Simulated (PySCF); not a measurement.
H3AlCl3N, triplet, geometry from GFN2-xTB (such geometries of metal compounds can be far from the true shape) (a higher spin typed on purpose: for a closed-shell molecule this is an excited state); PySCF with CCSD(T)/STO-3G.

Input for PySCF:
```python
from pyscf import gto, scf, cc

mol = gto.M(
    atom='''
Al    0.449954    0.596772   -0.088635
Cl    2.384415   -0.057483    0.409846
Cl   -0.939045   -0.578114    1.263902
Cl   -1.918077    0.927143   -0.657885
N     0.221671   -1.183549   -1.547039
H    -0.723453   -1.339710   -1.888853
H     0.522444   -2.021059   -1.050351
H     0.835925   -1.068703   -2.348938
''',
    basis='sto-3g',
    charge=0,
    spin=2,
    verbose=4,
)

mf = scf.UHF(mol)
mf.kernel()

mycc = cc.CCSD(mf, frozen=21)
mycc.kernel()
et = mycc.ccsd_t()
print('E(CCSD(T)) = %.10f' % (mycc.e_tot + et))
```

Problem. Predict the main parts of the log of this PySCF run.

Solution. 
```
PySCF version 2.14.0

[INPUT] verbose = 4
[INPUT] num. atoms = 8
[INPUT] num. electrons = 74
[INPUT] charge = 0
[INPUT] spin (= nelec alpha-beta = 2S) = 2
[INPUT] symmetry False subgroup None
[INPUT] Mole.unit = angstrom
[INPUT] Symbol           X                Y                Z      unit          X                Y                Z       unit  Magmom
[...]
nuclear repulsion = 414.820252418841
number of shells = 26
number of NR pGTOs = 132
number of NR cGTOs = 44
basis = sto-3g
ecp = {}

******** <class 'pyscf.scf.uhf.UHF'> ********
method = UHF
initial guess = minao
damping factor = 0
level_shift factor = 0
DIIS = <class 'pyscf.scf.diis.CDIIS'>
diis_start_cycle = 1
diis_space = 8
diis_damp = 0
SCF conv_tol = 1e-09
SCF conv_tol_grad = None
SCF max_cycles = 50
direct_scf = True
direct_scf_tol = 1e-13
number electrons alpha = 38  beta = 36
Set gradient conv threshold to 3.16228e-05
init E= -1657.27148276765

cycle= 1 E= -1658.01142966668  delta_E= -0.74  |g|= 0.307  |ddm|= 2.45
cycle= 2 E= -1658.24622363464  delta_E= -0.235  |g|= 0.347  |ddm|= 1.78
cycle= 3 E= -1658.31938338138  delta_E= -0.0732  |g|= 0.16  |ddm|= 0.333
cycle= 4 E= -1658.34360863146  delta_E= -0.0242  |g|= 0.0359  |ddm|= 0.314
cycle= 5 E= -1658.34612552295  delta_E= -0.00252  |g|= 0.0103  |ddm|= 0.144
cycle= 6 E= -1658.34646486929  delta_E= -0.000339  |g|= 0.00399  |ddm|= 0.0567
cycle= 7 E= -1658.34654717665  delta_E= -8.23e-05  |g|= 0.00228  |ddm|= 0.0259
cycle= 8 E= -1658.3465846476  delta_E= -3.75e-05  |g|= 0.00128  |ddm|= 0.0243
cycle= 9 E= -1658.34659325867  delta_E= -8.61e-06  |g|= 0.000563  |ddm|= 0.0104
cycle= 10 E= -1658.34659615714  delta_E= -2.9e-06  |g|= 0.0003  |ddm|= 0.00717
cycle= 11 E= -1658.34659699731  delta_E= -8.4e-07  |g|= 0.000144  |ddm|= 0.00369
cycle= 12 E= -1658.34659720501  delta_E= -2.08e-07  |g|= 6.57e-05  |ddm|= 0.00202
cycle= 13 E= -1658.34659724276  delta_E= -3.78e-08  |g|= 2.05e-05  |ddm|= 0.000973
cycle= 14 E= -1658.3465972448  delta_E= -2.03e-09  |g|= 8.72e-06  |ddm|= 0.000177
cycle= 15 E= -1658.34659724516  delta_E= -3.66e-10  |g|= 3.1e-06  |ddm|= 7.26e-05
Extra cycle  E= -1658.34659724519  delta_E= -3.09e-11  |g|= 2.38e-06  |ddm|= 1.09e-05
converged SCF energy = -1658.34659724519  <S^2> = 2.0036695  2S+1 = 3.0024453

******** <class 'pyscf.cc.uccsd.UCCSD'> ********
CC2 = 0
CCSD nocc = (np.int64(17), np.int64(15)), nmo = (23, 23)
frozen orbitals 21
max_cycle = 50
direct = 0
conv_tol = 1e-07
conv_tol_normt = 1e-06
diis_space = 6
diis_start_cycle = 0
diis_start_energy_diff = 1e+09
Init t2, MP2 energy = -0.0756989721156813
Init E_corr(UCCSD) = -0.0756989721271274
cycle = 1  E_corr(UCCSD) = -0.0910453266493566  dE = -0.0153463545  norm(t1,t2) = 0.0622003
cycle = 2  E_corr(UCCSD) = -0.0968436789672963  dE = -0.00579835232  norm(t1,t2) = 0.0261517
cycle = 3  E_corr(UCCSD) = -0.100800172365827  dE = -0.0039564934  norm(t1,t2) = 0.0140454
cycle = 4  E_corr(UCCSD) = -0.100841766244274  dE = -4.15938784e-05  norm(t1,t2) = 0.00506777
cycle = 5  E_corr(UCCSD) = -0.100794731286306  dE = 4.7034958e-05  norm(t1,t2) = 0.00229594
cycle = 6  E_corr(UCCSD) = -0.100818867038277  dE = -2.4135752e-05  norm(t1,t2) = 0.000795532
cycle = 7  E_corr(UCCSD) = -0.100811969542026  dE = 6.89749625e-06  norm(t1,t2) = 0.0002846
cycle = 8  E_corr(UCCSD) = -0.100813999114948  dE = -2.02957292e-06  norm(t1,t2) = 0.000153429
cycle = 9  E_corr(UCCSD) = -0.10081360569742  dE = 3.93417528e-07  norm(t1,t2) = 8.70015e-05
cycle = 10  E_corr(UCCSD) = -0.100814304476505  dE = -6.98779085e-07  norm(t1,t2) = 4.53454e-05
cycle = 11  E_corr(UCCSD) = -0.100813959939127  dE = 3.44537378e-07  norm(t1,t2) = 2.93567e-05
cycle = 12  E_corr(UCCSD) = -0.100813576031939  dE = 3.83907188e-07  norm(t1,t2) = 1.69392e-05
cycle = 13  E_corr(UCCSD) = -0.100813477823349  dE = 9.82085894e-08  norm(t1,t2) = 9.33998e-06
cycle = 14  E_corr(UCCSD) = -0.100813537770649  dE = -5.99472997e-08  norm(t1,t2) = 4.95549e-06
cycle = 15  E_corr(UCCSD) = -0.100813564446899  dE = -2.66762504e-08  norm(t1,t2) = 2.27725e-06
cycle = 16  E_corr(UCCSD) = -0.100813560303913  dE = 4.14298602e-09  norm(t1,t2) = 1.20176e-06
cycle = 17  E_corr(UCCSD) = -0.100813544687838  dE = 1.56160756e-08  norm(t1,t2) = 7.3405e-07
UCCSD converged
E(UCCSD) = -1658.447410789881  E_corr = -0.1008135446878377
UCCSD(T) correction = -0.00167911663231524
E(CCSD(T)) = -1658.4490899065
```
